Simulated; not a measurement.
Values are calculated unless marked as measured or tabulated.
Bk, configuration [Hg] 5f10 6p5 7s2 (not the ground configuration). Level of theory: Dirac Kohn-Sham, HCTH/407, spin-unpolarised, spherical densities, finite nucleus; open shells fill j = l - 1/2 first; Fermi nuclear charge, rms radius 5.82 fm (estimated from 0.836 A^(1/3) + 0.57 fm) (a radial shooting solver on a logarithmic mesh with Libxc functionals).

Unscreened Slater integrals over Kohn-Sham orbitals (hartree). Large and small components are both included. Empty in this configuration: 7p1/2.

integral             value
F0(5f7/2,5f7/2)    0.70925
F2(5f7/2,5f7/2)    0.34003
F4(5f7/2,5f7/2)    0.21866
F6(5f7/2,5f7/2)    0.15942
F0(5f7/2,5f5/2)    0.72492
F2(5f7/2,5f5/2)    0.34878
F4(5f7/2,5f5/2)    0.22463
G2(5f7/2,5f5/2)    0.34825
G4(5f7/2,5f5/2)    0.22437
G6(5f7/2,5f5/2)    0.16373
F0(5f7/2,7s1/2)    0.28460
G3(5f7/2,7s1/2)   0.017778
F0(5f7/2,6p3/2)    0.56811
F2(5f7/2,6p3/2)    0.24617
G2(5f7/2,6p3/2)    0.16687
G4(5f7/2,6p3/2)    0.12082
F0(5f7/2,7p1/2)    0.20633
G4(5f7/2,7p1/2)  0.0065955
F0(5f5/2,5f5/2)    0.74138
F2(5f5/2,5f5/2)    0.35836
F4(5f5/2,5f5/2)    0.23126
F0(5f5/2,7s1/2)    0.28582
G3(5f5/2,7s1/2)   0.015769
F0(5f5/2,6p3/2)    0.57606
F2(5f5/2,6p3/2)    0.24542
G2(5f5/2,6p3/2)    0.16050
G4(5f5/2,6p3/2)    0.11718
F0(5f5/2,7p1/2)    0.20682
G2(5f5/2,7p1/2)  0.0068629
F0(7s1/2,7s1/2)    0.22272
F0(7s1/2,6p3/2)    0.27765
G1(7s1/2,6p3/2)   0.031386
F0(7s1/2,7p1/2)    0.18115
G1(7s1/2,7p1/2)    0.10643
F0(6p3/2,6p3/2)    0.50787
F2(6p3/2,6p3/2)    0.27585
F0(6p3/2,7p1/2)    0.20346
G2(6p3/2,7p1/2)  0.0086158
F0(7p1/2,7p1/2)    0.15815

The run behind this took 0.31 s on one thread of Arm Neoverse N1. The host was shared with other jobs, which can slow a run.
